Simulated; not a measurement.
The numbers below are computed, except where a source is named.
The ytterbium ion Yb3+, configuration [Kr] 4d10 4f13 5s2 5p5.5 5d0.5 (fractional occupations, a model configuration). Code: a radial shooting solver on a logarithmic mesh with Libxc functionals. Model: scalar-relativistic Kohn-Sham, LDA (Slater exchange, Perdew-Wang correlation), spin-polarised, spherical densities, finite nucleus; open shells are filled with parallel spins first (spin-orbit coupling, left out, can overturn this in heavy ions); Fermi nuclear charge, rms radius 5.3108 fm.

Normalised radial functions P(r) = r R(r), r in bohr:

r            5s up    5d up  5d down
0.0009649   0.0527   0.0000   0.0000
0.001123    0.0593   0.0000   0.0000
0.001308    0.0666   0.0000   0.0000
0.00151     0.0742   0.0000   0.0000
0.001758    0.0829   0.0000   0.0000
0.002047    0.0923   0.0000   0.0000
0.002383    0.1023   0.0000   0.0000
0.002752    0.1123   0.0001   0.0001
0.003204    0.1233   0.0001   0.0001
0.003729    0.1343   0.0001   0.0001
0.004307    0.1446   0.0002   0.0002
0.005014    0.1548   0.0003   0.0003
0.005837    0.1637   0.0004   0.0004
0.006741    0.1703   0.0006   0.0006
0.007848    0.1743   0.0010   0.0010
0.009136    0.1742   0.0014   0.0014
0.01064     0.1685   0.0022   0.0021
0.01228     0.1569   0.0031   0.0031
0.0143      0.1366   0.0047   0.0046
0.01665     0.1068   0.0069   0.0068
0.01923     0.0693   0.0098   0.0097
0.02238     0.0198   0.0143   0.0141
0.02606    -0.0385   0.0205   0.0203
0.03009    -0.0991   0.0285   0.0282
0.03503    -0.1635   0.0398   0.0394
0.04078    -0.2211   0.0546   0.0540
0.04748    -0.2619   0.0735   0.0727
0.05483    -0.2751   0.0952   0.0943
0.06383    -0.2525   0.1219   0.1206
0.07431    -0.1856   0.1510   0.1494
0.08582    -0.0817   0.1782   0.1764
0.09991     0.0598   0.2025   0.2005
0.1163      0.2108   0.2164   0.2142
0.1343      0.3309   0.2135   0.2114
0.1564      0.3952   0.1872   0.1853
0.182       0.3622   0.1323   0.1309
0.2119      0.2191   0.0490   0.0485
0.2448     -0.0003  -0.0499  -0.0495
0.2849     -0.2666  -0.1615  -0.1600
0.3317     -0.4883  -0.2598  -0.2572
0.3831     -0.5822  -0.3193  -0.3161
0.446      -0.5079  -0.3280  -0.3247
0.5192     -0.2557  -0.2712  -0.2686
0.5996      0.0970  -0.1595  -0.1580
0.698       0.5008   0.0059   0.0056
0.8126      0.8409   0.1977   0.1955
0.946       1.0448   0.3904   0.3863
1.093       1.0868   0.5517   0.5460
1.272       0.9886   0.6806   0.6742
1.481       0.7938   0.7546   0.7485
1.71        0.5767   0.7691   0.7644
1.991       0.3645   0.7275   0.7253
2.318       0.2013   0.6364   0.6374
2.676       0.0999   0.5191   0.5230
3.116       0.0405   0.3826   0.3889
3.627       0.0135   0.2540   0.2613
4.223       0.0036   0.1495   0.1563
4.877       0.0008   0.0798   0.0849
5.677       0.0001   0.0352   0.0383
6.609       0.0000   0.0129   0.0144
7.633       0.0000   0.0041   0.0047
8.886       0.0000   0.0010   0.0012

5s up: eigenvalue -87.891 eV, 4 radial nodes at r = 0.0236, 0.0940, 0.245, 0.578 bohr, <r> = 1.18 bohr, 90 % of the charge inside 1.70 bohr. 5d up: eigenvalue -26.490 eV, 2 radial nodes at r = 0.228, 0.695 bohr, <r> = 2.00 bohr, 90 % of the charge inside 3.03 bohr. 5d down (empty): eigenvalue -25.681 eV, 2 radial nodes at r = 0.228, 0.695 bohr, <r> = 2.02 bohr, 90 % of the charge inside 3.07 bohr.

Run time: the calculation behind this took 0.33 s of wall time on one thread (processor not recorded).
